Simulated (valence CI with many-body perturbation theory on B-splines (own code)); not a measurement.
Results of a calculation; reference values are marked as such.
## Sensitivity of CI+MBPT for Mt77+

Method: relativistic CI+MBPT: four valence electrons over a frozen Dirac-Fock core [Ar] 3d10, a basis of 6 s, 6 p, 5 d, 3 f, 1 g functions for each j, with the one-electron correlation potential Σ1, the two-electron term Σ2, the three-electron term Σ3, Breit, model QED; selected CI, second order for the rest, scaled by the run's own slope (own B-spline code, finite nucleus).

The last digits are not significant, and no measured levels were compared; by estimate large intervals hold to a few tenths of a per cent, small ones and those within an open d or f shell to about a per cent.

The reference run has the lowest level (4s^2 4p1/2^2) J=0 and an ionisation energy of 7037.59 eV. Its largest variational space holds 9999 state functions.

Levels are named by their leading jj configuration (3d3/2^4 stands for four electrons in 3d with j = 3/2), which in mixed levels can hold well under half, so a name can repeat and another be missing.

Changed runs:
A. core polarisation of operators on → off
B. Breit term on → off
C. QED terms on → off
D. logarithmic knot step 0.27 → 1.1 (bad on purpose)

Excitation energies of the reference run in cm⁻¹, and shifts in cm⁻¹:

```
                 Level  Reference  A       B       C      D
(4s^2 4p1/2 4p3/2) J=1    6491790  0  +71454    -390  +6486
(4s^2 4p1/2 4p3/2) J=2    6546270  0  +73068    -365  +6461
(4s 4p1/2^2 4p3/2) J=2    8118750  0  +27413  +43800  -4445
(4s 4p1/2^2 4p3/2) J=1    8309610  0  +28338  +42273  -3997
(4s^2 4p1/2 4d3/2) J=2    8773210  0  +75481  +14115  +5336
(4s^2 4p1/2 4d3/2) J=1    9049110  0  +72113  +15705  +4807
(4s^2 4p1/2 4d5/2) J=2   10117200  0  +91823  +11774  +5283
(4s^2 4p1/2 4d5/2) J=3   10136700  0  +94658  +11570  +5343
(4s 4p1/2^2 4d3/2) J=1   10418100  0  +27002  +58437  -5653
(4s 4p1/2^2 4d3/2) J=2   10477700  0  +28833  +58340  -5647
(4s 4p1/2^2 4d5/2) J=3   11726000  0  +48924  +55461  -5535
(4s 4p1/2^2 4d5/2) J=2   11839000  0  +46535  +55798  -5636
Ionisation energy (eV)    7037.59  0  +15.50   +1.43  +0.62
```

No effect on these energies: A.

Timing: 4 timed runs behind this took 17 to 26 s of wall time each, on one thread of Arm Neoverse V2. The hosts were shared, so the times are rough.
